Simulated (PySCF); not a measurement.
The same groups moved round the core (butadiene amino+boryl). All species are isolated molecules in the gas phase. One relaxed conformer stands for each flexible species; it need not be the lowest. Strings in code marks are SMILES. Quantity: electronic energy of isomers of C4H8BN relative to `B/C=C(\N)C=C`. Level 1: PBE-D3(BJ)/def2-TZVP // PBE0-D4/def2-TZVP (PySCF). Level 2: B3LYP-D3(BJ)/def2-TZVP // PBE0-D4/def2-TZVP (PySCF). B3LYP has the VWN-RPA correlation part, as in Gaussian.

```json
[
 {"case": "`B/C=C/C=C/N`", "level 1 (kcal/mol)": "0.0", "level 2 (kcal/mol)": "0.5"},
 {"case": "`B/C=C(/N)C=C`", "level 1 (kcal/mol)": "0.4", "level 2 (kcal/mol)": "0.3"},
 {"case": "`B/C(C=C)=C/N`", "level 1 (kcal/mol)": "0.9", "level 2 (kcal/mol)": "withheld"},
 {"case": "`B/C=C/C=C\\N`", "level 1 (kcal/mol)": "1.3", "level 2 (kcal/mol)": "1.8"},
 {"case": "`B/C=C\\C=C/N`", "level 1 (kcal/mol)": "4.2", "level 2 (kcal/mol)": "4.7"},
 {"case": "`B/C(N)=C/C=C`", "level 1 (kcal/mol)": "5.7", "level 2 (kcal/mol)": "5.9"},
 {"case": "`B/C=C/C(=C)N`", "level 1 (kcal/mol)": "6.4", "level 2 (kcal/mol)": "5.8"}
]
```

Task: Fit level 2 = a + b·x to the 6 complete rows by least squares, with x = level 1 in kcal/mol. Give a, b and the rms residual, and predict the withheld value.

Result: Means of the 6 rows: x̄ = 3, ȳ = 3.1667 kcal/mol. Σ(x − x̄)² = 38.94 and Σ(x − x̄)(y − ȳ) = 35.95, so b = 0.923 and a = ȳ − b·x̄ = 0.40 kcal/mol. The rms residual is 0.36 kcal/mol. At x = 0.9 the line gives 1.2 kcal/mol. The run for `B/C(C=C)=C/N` gave 1.0 kcal/mol, so the line is off by 0.2 kcal/mol, within twice the rms residual.

Codes: PySCF.
